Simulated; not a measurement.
One change: `[CH3][In]([Cl])[Cl]` becomes `CB(Cl)Cl`.

PBE0-D4/def2-TZVP geometries, multiplicity 1.

Elements past krypton have def2 core potentials.

```json
{"property": "HOMO–LUMO gap (B3LYP/def2-TZVPP) / eV", "`[CH3][In]([Cl])[Cl]`": "6.33"}
{"property": "HOMO energy (PBE0/def2-TZVPP) / eV", "`[CH3][In]([Cl])[Cl]`": "-8.53"}
{"property": "HOMO energy (B3LYP/def2-TZVPP) / eV", "`[CH3][In]([Cl])[Cl]`": "-8.27"}
{"property": "HOMO–LUMO gap (ωB97M-V/def2-TZVPP) / eV", "`[CH3][In]([Cl])[Cl]`": "10.74"}
{"property": "LUMO energy (ωB97M-V/def2-TZVPP) / eV", "`[CH3][In]([Cl])[Cl]`": "0.05"}
{"property": "HOMO energy (PBE/def2-TZVPP) / eV", "`[CH3][In]([Cl])[Cl]`": "-7.24"}
```

Problem. Give the same properties after the change, and the shifts. (Best estimate.)

Solution. The calculation gave: 
| property | `CB(Cl)Cl` | shift |
| --- | --- | --- |
| HOMO–LUMO gap (B3LYP/def2-TZVPP) / eV | 7.26 | 0.93 |
| HOMO energy (PBE0/def2-TZVPP) / eV | -8.94 | -0.41 |
| HOMO energy (B3LYP/def2-TZVPP) / eV | -8.65 | -0.38 |
| HOMO–LUMO gap (ωB97M-V/def2-TZVPP) / eV | 12.11 | 1.37 |
| LUMO energy (ωB97M-V/def2-TZVPP) / eV | 0.90 | 0.85 |
| HOMO energy (PBE/def2-TZVPP) / eV | -7.51 | -0.27 |

With PBE0 the HOMO falls by 0.41 eV and the LUMO rises by 0.41 eV, so the gap widens by about 0.82 eV. PBE moves the HOMO by -0.27 eV and ωB97M-V by -0.52 eV.

B3LYP here is the variant with VWN-RPA as its local correlation; programs differ in this.

Positive LUMOs are unbound, so they and the gaps depend on the basis.

Wall times of runs on species here (7 atoms): PBE0-D4/def2-TZVPP single point (2 runs), 1.6 to 2.8 s each; B97M-V/def2-TZVPP single point (2 runs), 5.5 to 9 s each; wB97M-V/def2-TZVPP single point (2 runs), 6.5 to 11 s each; PBE0-D4/def2-TZVP relaxation (2 runs), 20 to 51 s each; PBE0-D4/def2-TZVP vibrational analysis (2 runs), 52 s to 1.7 min each. They ran on 4 threads of Arm Neoverse V1. The hosts were shared with other jobs. The program was a development build.
